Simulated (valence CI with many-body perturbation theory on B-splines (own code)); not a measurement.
## Energy levels of U43+

Computed by valence CI with perturbative core correlation (CI+MBPT): three valence electrons over a frozen Dirac-Fock core [Kr] 4d10, radial functions for each j: 8 s, 8 p, 9 d, 9 f, 6 g, 3 h, 2 i, with the one-electron correlation potential Σ1, the two-electron term Σ2, the three-electron term Σ3, Breit, model QED; selected CI, second order for the rest, scaled by the run's own slope (own B-spline code, finite nucleus).

No measured spectrum was set against this ion. As an estimate, large intervals hold to a few tenths of a per cent, small ones and those within an open d or f shell to about a per cent. Core correlation moves these levels by up to 6800 cm⁻¹, and in measured spectra 5 to 20 % of such shifts remained as error; rates that hang on mixing are uncertain with them. Only levels of the ground parity were solved; by the run's estimate the other parity begins above the list, which can be wrong where configurations are misplaced.

Levels 1 to 41 of 41, with energies above the lowest level, (4f5/2^3) J=9/2. "Leading %" is the weight of the configuration and term that name the level; weights of strongly mixed levels are sums over their largest components and can fall short, so below about 35 % the name and the second component can differ from the true leading terms, or belong to a minority configuration. In the jj column 3d3/2^4 stands for four electrons in 3d with j = 3/2.

```
No.  Configuration  Term     J  E (eV)  Leading %  Second component      g             Leading jj
  1            4f3   4I°   9/2   0.000         64      30 % 4f3 2H°  0.801         4f5/2^3 (96 %)
  2            4f3   2D°   3/2   7.086         41      37 % 4f3 4F°  0.776         4f5/2^3 (96 %)
  3            4f3   4G°   5/2  11.476         46      31 % 4f3 2F°  0.787         4f5/2^3 (93 %)
  4            4f3   4I°  11/2  12.724         88      11 % 4f3 2H°  0.974   4f5/2^2 4f7/2 (98 %)
  5            4f3   2G°   9/2  16.636         35      27 % 4f3 4I°  0.997   4f5/2^2 4f7/2 (96 %)
  6            4f3   4I°  13/2  18.632         46      46 % 4f3 2K°  1.019   4f5/2^2 4f7/2 (87 %)
  7            4f3   4F°   5/2  19.156         65      18 % 4f3 2D°  0.979   4f5/2^2 4f7/2 (98 %)
  8            4f3   4S°   3/2  19.399         40      30 % 4f3 4F°  1.310   4f5/2^2 4f7/2 (98 %)
  9            4f3   2G°   7/2  19.556         53      27 % 4f3 4F°  0.997   4f5/2^2 4f7/2 (98 %)
 10            4f3   2K°  15/2  22.129         44      36 % 4f3 2L°  1.043   4f5/2^2 4f7/2 (89 %)
 11            4f3   4G°   7/2  22.528         63      22 % 4f3 4F°  1.059   4f5/2^2 4f7/2 (95 %)
 12            4f3   4D°   1/2  24.937         60      40 % 4f3 2P°  0.258   4f5/2^2 4f7/2 (98 %)
 13            4f3   4D°   3/2  25.085         43      34 % 4f3 2D°  1.058   4f5/2^2 4f7/2 (93 %)
 14            4f3   4D°   5/2  25.117         39      33 % 4f3 2D°  1.110   4f5/2^2 4f7/2 (96 %)
 15            4f3   2H°  11/2  25.173         41      40 % 4f3 2I°  1.049   4f5/2^2 4f7/2 (93 %)
 16            4f3   2H°   9/2  26.954         31      27 % 4f3 4G°  1.099   4f5/2^2 4f7/2 (77 %)
 17            4f3   4I°  13/2  28.942         54      42 % 4f3 2K°  1.026   4f5/2 4f7/2^2 (88 %)
 18            4f3   2H°   9/2  32.322         40      27 % 4f3 4F°  1.071   4f5/2 4f7/2^2 (94 %)
 19            4f3   4I°  15/2  33.044         52      47 % 4f3 2L°  1.071   4f5/2 4f7/2^2 (77 %)
 20            4f3   4F°   7/2  33.146         48      41 % 4f3 2G°  1.071   4f5/2 4f7/2^2 (96 %)
 21            4f3   2H°  11/2  33.513         72      10 % 4f3 4G°  1.078   4f5/2 4f7/2^2 (90 %)
 22            4f3   4S°   3/2  34.544         35      32 % 4f3 2D°  1.260   4f5/2 4f7/2^2 (95 %)
 23            4f3   2D°   5/2  36.574         71      19 % 4f3 4F°  1.175   4f5/2 4f7/2^2 (97 %)
 24            4f3   4D°   7/2  36.686         68      17 % 4f3 2F°  1.298   4f5/2^2 4f7/2 (56 %)
 25            4f3   2H°   9/2  37.240         46      33 % 4f3 4G°  1.067   4f5/2 4f7/2^2 (88 %)
 26            4f3   4G°  11/2  38.337         42      35 % 4f3 2I°  1.102   4f5/2 4f7/2^2 (95 %)
 27            4f3   2P°   1/2  38.466         60      40 % 4f3 4D°  0.393   4f5/2 4f7/2^2 (98 %)
 28            4f3   2I°  13/2  39.350         88      12 % 4f3 2K°  1.054   4f5/2 4f7/2^2 (98 %)
 29            4f3   2L°  17/2  40.220        100                    1.053  4f5/2 4f7/2^2 (100 %)
 30            4f3   2D°   3/2  40.452         46      38 % 4f3 4D°  1.005   4f5/2 4f7/2^2 (96 %)
 31            4f3   2F°   5/2  41.958         50      31 % 4f3 4D°  0.990   4f5/2 4f7/2^2 (98 %)
 32            4f3   2G°   9/2  45.695         75       9 % 4f3 4F°  1.109   4f5/2 4f7/2^2 (61 %)
 33            4f3   2F°   7/2  45.855         42      41 % 4f3 2G°  1.064   4f5/2 4f7/2^2 (59 %)
 34            4f3   2K°  15/2  46.341         55      28 % 4f3 4I°  1.076         4f7/2^3 (87 %)
 35            4f3   2F°   7/2  48.203         57      31 % 4f3 2G°  1.078   4f5/2 4f7/2^2 (86 %)
 36            4f3   2G°   9/2  49.941         57      27 % 4f3 2H°  1.085         4f7/2^3 (65 %)
 37            4f3   2H°  11/2  51.779         53      29 % 4f3 4G°  1.109         4f7/2^3 (93 %)
 38            4f3   2D°   3/2  51.812         46      37 % 4f3 2P°  1.089         4f7/2^3 (97 %)
 39            4f3   2D°   5/2  53.500         55      28 % 4f3 2F°  1.100         4f7/2^3 (55 %)
 40            4f3   2F°   5/2  63.858         87       9 % 4f3 2D°  0.902   4f5/2 4f7/2^2 (57 %)
 41            4f3   2F°   7/2  65.198         68      20 % 4f3 2G°  1.106         4f7/2^3 (83 %)
```

The ionisation energy to 4f2 3H_4 of the next ion comes out as 2068.1 eV (NIST: 2070 ± 100 eV (theoretical)). All 41 levels together are meant to be complete up to 67.805 eV.

Cost: the calculation behind this took 1.8 min (wall time) on one thread of Intel Xeon at 2.3 GHz. The host was shared with other jobs.
